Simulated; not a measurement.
Cu III, configuration [Ar] 3d8 4f1 (not the ground configuration).

Method: non-relativistic Kohn-Sham, PBEsol, spin-polarised, spherical densities, point nucleus; open shells are filled with parallel spins first; computed with a radial shooting solver on a logarithmic mesh with Libxc functionals.

Energy parts (hartree):
total: -1636.77343
kinetic: 1635.52688
electron-nucleus: -3880.92040
Hartree: 672.98480
exchange-correlation: -64.36470

Orbitals (lengths in bohr, moments of r in powers of bohr):
1s up: occ. 1; eigenvalue (hartree) -322.6554; <1/r> 28.49; <r^4> 0.00003592; <r> 0.05294
1s down: occ. 1; eigenvalue (hartree) -322.6552; <1/r> 28.49; <r^4> 0.00003592; <r> 0.05294
2s up: occ. 1; eigenvalue (hartree) -39.74846; <1/r> 6.185; <r^4> 0.007844; <r> 0.2389
2s down: occ. 1; eigenvalue (hartree) -39.69832; <1/r> 6.190; <r^4> 0.007818; <r> 0.2388
2p up: occ. 3; eigenvalue (hartree) -35.04271; <1/r> 6.150; <r^4> 0.005665; <r> 0.2080
2p down: occ. 3; eigenvalue (hartree) -35.00551; <1/r> 6.154; <r^4> 0.005640; <r> 0.2078
3s up: occ. 1; eigenvalue (hartree) -5.60499; <1/r> 1.979; <r^4> 0.5613; <r> 0.7151
3s down: occ. 1; eigenvalue (hartree) -5.51556; <1/r> 1.974; <r^4> 0.5672; <r> 0.7166
3p up: occ. 3; eigenvalue (hartree) -4.13523; <1/r> 1.857; <r^4> 0.7199; <r> 0.7400
3p down: occ. 3; eigenvalue (hartree) -4.04683; <1/r> 1.851; <r^4> 0.7322; <r> 0.7423
3d up: occ. 5; eigenvalue (hartree) -1.65469; <1/r> 1.541; <r^4> 1.934; <r> 0.8468
3d down: occ. 3; eigenvalue (hartree) -1.56931; <1/r> 1.525; <r^4> 2.105; <r> 0.8594
4f up: occ. 1; eigenvalue (hartree) -0.23518; <1/r> 0.1937; <r^4> 2017; <r> 5.803

The highest occupied level is 4f up at -6.400 eV. Spin moment in Bohr magnetons: 3. The spin density at the nucleus is -0.528 e/bohr^3 (1s -0.033, 2s -1.173, 3s 0.678), a Fermi contact field of -27.7 T. The electron density at the nucleus is 1.661e+04 e/bohr^3. The density falls to 0.001 e/bohr^3 at r = 2.90 bohr. Virial ratio -V/T = 2.00076. Summed over all electrons, <r^2> = 50.20 bohr^2, which gives a Langevin (diamagnetic) susceptibility term of -39.8 x 10^-6 cm^3/mol.

Run on one thread of a shared host, so times are rough (Arm Neoverse N1): 0.19 s of CPU time, 0.19 s wall, 16 iterations on 2486 mesh points.
